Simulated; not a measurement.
Ionisation ladder of fermium, from Fm XLV to Fm LXVI. Each ion is in the ground configuration listed by NIST, and IE = E(next ion) - E(this ion). All-electron calculation, scalar-relativistic Kohn-Sham, PBE, spin-polarised, spherical densities, finite nucleus; open shells are filled with parallel spins first (spin-orbit coupling, left out, can overturn this in heavy ions); Fermi nuclear charge, rms radius 5.89 fm (estimated from 0.836 A^(1/3) + 0.57 fm). Program: a radial shooting solver on a logarithmic mesh with Libxc functionals.

| species | configuration | IE, Delta-SCF (eV) | <r> HOMO (bohr) |
|---|---|---|---|
| Fm XLV | [Kr] 4d10 4f10 | 2220.4 | 0.281 |
| Fm XLVI | [Kr] 4d10 4f9 | 2298.4 | 0.279 |
| Fm XLVII | [Kr] 4d10 4f8 | 2377.2 | 0.276 |
| Fm XLVIII | [Kr] 4d10 4f7 | 2476.5 | 0.273 |
| Fm XLIX | [Kr] 4d10 4f6 | 2558.3 | 0.271 |
| Fm L | [Kr] 4d10 4f5 | 2641.0 | 0.269 |
| Fm LI | [Kr] 4d10 4f4 | 2724.6 | 0.267 |
| Fm LII | [Kr] 4d10 4f3 | 2809.1 | 0.265 |
| Fm LIII | [Kr] 4d10 4f2 | ? | 0.263 |
| Fm LIV | [Kr] 4d10 4f1 | 2980.6 | 0.261 |
| Fm LV | [Kr] 4d10 | 3441.3 | 0.282 |
| Fm LVI | [Kr] 4d9 | 3521.2 | 0.280 |
| Fm LVII | [Kr] 4d8 | 3601.4 | 0.279 |
| Fm LVIII | [Kr] 4d7 | 3681.9 | 0.278 |
| Fm LIX | [Kr] 4d6 | 3762.5 | 0.276 |
| Fm LX | [Kr] 4d5 | ? | 0.275 |
| Fm LXI | [Kr] 4d4 | 3947.8 | 0.273 |
| Fm LXII | [Kr] 4d3 | ? | 0.272 |
| Fm LXIII | [Kr] 4d2 | 4114.9 | 0.271 |
| Fm LXIV | [Kr] 4d1 | 4198.7 | 0.269 |
| Fm LXV | [Kr] | ? | 0.271 |
| Fm LXVI | [Ar] 3d10 4s2 4p5 | 4795.0 | 0.270 |

Estimate the withheld Delta-SCF values.

Answer. Fm LIII: 2894.4 eV (NIST 2850); Fm LX: 3864.7 eV (NIST 3810); Fm LXII: 4031.2 eV (NIST 4070); Fm LXV: 4713.0 eV (NIST 4586).

Run times: 23 timed runs behind this took 0.18 to 0.24 s of wall time each (median 0.21 s), on one thread (processor not recorded).
